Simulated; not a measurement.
Values are calculated unless marked as measured or tabulated.
Exchange-correlation energy per electron (eV) across the periodic table, ions of charge +2 in their NIST ground configurations, period by period with the f blocks last; some elements are not shown. Code: a radial shooting solver on a logarithmic mesh with Libxc functionals. Model: Dirac Kohn-Sham, PBE, spin-unpolarised, spherical densities, finite nucleus; open shells are shared between the two j in proportion to 2j + 1; Fermi nuclear charge, rms radius of each element as measured or else 0.836 A^(1/3) + 0.57 fm.

Be -30.95  B -29.04  C -29.68  N -31.09  O -33.04  F -35.32  Ne -37.85
Mg -43.42  Al -44.48  Si -45.68  P -46.87  S -48.15  Cl -49.51  Ar -50.93
K -52.40  Ca -53.94  Sc -55.24  Ti -56.62  V -58.04  Cr -59.52  Mn -61.03  Fe -62.58  Co -64.17  Ni -65.80  Cu -67.45  Zn -69.14  Ga -70.45  Ge -71.74  As -72.97  Se -74.21  Br -75.44  Kr -76.69
Rb -77.94  Sr -79.20  Zr -81.46  Nb -82.63  Mo -83.81  Tc -85.01  Ru -86.23  Rh -87.46  Pd -88.71  Ag -89.97  Cd -91.25  In -92.33  Sn -93.42  Sb -94.46  Te -95.50  I -96.55  Xe -97.61
Cs -98.67  Ba -99.73  Lu -119.0  Hf -120.2  Ta -121.5  W -122.7  Re -123.9  Os -125.2  Ir -126.4  Pt -127.7  Au -128.9  Hg -130.2  Tl -131.4  Pb -132.6  Bi -133.7  Po -134.9  At -136.1  Rn -137.2
Fr -138.4  Ra -139.6  Lr -160.0  Rf -161.4  Db -162.9  Sg -164.4  Bh -165.9  Hs -167.4
La -100.7  Ce -102.1  Pr -103.3  Nd -104.5  Pm -105.8  Sm -107.1  Eu -108.4  Gd -109.5  Tb -111.0  Dy -112.3  Ho -113.7  Er -115.0  Tm -116.4  Yb -117.8
Ac -140.7  Th -142.0  Pa -143.3  U -144.6  Np -145.9  Pu -147.2  Am -148.6  Cm -150.0  Bk -151.4  Cf -152.8  Es -154.2  Fm -155.7  Md -157.1  No -158.6

Run times: 103 timed runs behind this took 0.02 to 2.6 s of wall time each (median 0.13 s), on one thread (processor not recorded).
